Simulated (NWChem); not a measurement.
System: CH₇GaO₂; SMILES of its parts CO.[OH][GaH2]

```xyz
11

Ga    -0.5217     0.7539     0.0005
H     -1.2231     0.9187     1.4113
H     -1.2227     0.9201    -1.4103
O      1.3386     0.9360     0.0010
H      1.7454     1.8158    -0.0022
C      0.0364    -2.6083    -0.0002
O      0.2395    -1.2079    -0.0002
H      0.4698    -3.0837    -0.9068
H     -1.0548    -2.7902     0.0009
H      0.4716    -3.0839     0.9055
H      1.1790    -0.8801    -0.0008
```
Atoms are numbered in this order, from 1.

This is a stationary point of PBE-D3(BJ)/def2-SVP (NWChem), point group Cs. 

**Question.** Is it a minimum? If not, what does it relax to?

**Answer.** No. It has an imaginary frequency of 344i cm⁻¹. Following that mode (on a finer grid) lowers the energy by 5.4 kcal/mol and ends, with real frequencies alone, at point group C1:
```xyz
11

Ga    -0.4464     0.6623    -0.0794
H     -1.1015     1.4481     1.1198
H     -1.0767     0.2281    -1.4571
O      1.4322     0.7812    -0.1923
H      1.8202     1.4408     0.4103
C      0.0541    -2.4399    -0.0353
O      0.2233    -1.2233     0.6971
H      0.1487    -2.2853    -1.1321
H     -0.9598    -2.8275     0.1802
H      0.7973    -3.1942     0.2969
H      1.1102    -0.7824     0.4771
```
